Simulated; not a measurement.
Numerical settings for neutral californium, [Rn] 5f10 7s2. All-electron calculation, Dirac Kohn-Sham, PBE, spin-unpolarised, spherical densities, finite nucleus; open shells are shared between the two j in proportion to 2j + 1; Fermi nuclear charge, rms radius 5.84 fm (estimated from 0.836 A^(1/3) + 0.57 fm). Program: a radial shooting solver on a logarithmic mesh with Libxc functionals. The defaults (mesh step 0.008 in ln r, mesh end at 40 bohr or more with all orbitals vanishing there, Anderson mixing 0.5 over 9 steps, residual threshold near 1e-9 with the energy settled to 1e-9 hartree or 1e-11 of itself, here a cap of 59 iterations) give E = -33075.550 hartree and 5f7/2 at -3.268 eV in 16 iterations. Run on one thread of a shared host, so times are rough (Arm Neoverse V1): 0.23 s of CPU time, 0.23 s wall, 16 iterations on 2440 mesh points. Changes against that run (0 stands for a change within the tolerance of the run):

setting,iterations,converged,E (mhartree),e(5f7/2) (meV),CPU (s)
mesh step in ln r 0.2,4,no,diverged,-,0.01
mesh step in ln r 0.012,16,yes,0,0,0.16
mesh step in ln r 0.02,16,yes,+0.0033,0,0.1
mesh end (bohr) 8,16,yes,+13.5,+525,0.21
mesh end (bohr) 2,13,level above zero,+2.61e+04,+7.21e+04,0.15
residual threshold 1e-05,11,yes,0,+0.247,0.18
residual threshold 1e-16,59,no,0,0,0.44
mixing 1.5,22,yes,0,0,0.33
"linear mixing, mixing 0.2",59,no,0,0,0.61
"linear mixing, mixing 0.8",59,no,+2.8e+04,-2.09e+05,1.8
mixing history 20,18,yes,0,0,0.24
iteration cap 3,3,no,+139,-3.02e+03,0.06

Settled on a wrong energy, with an occupied level pushed above zero by the early mesh end: mesh end (bohr) 2 (+26.1 hartree). Apart from these: settings that end as converged yet miss the energy by more than 1 mhartree: mesh end (bohr) 8 (+0.0135 hartree). A mesh that ends early acts as a hard wall.
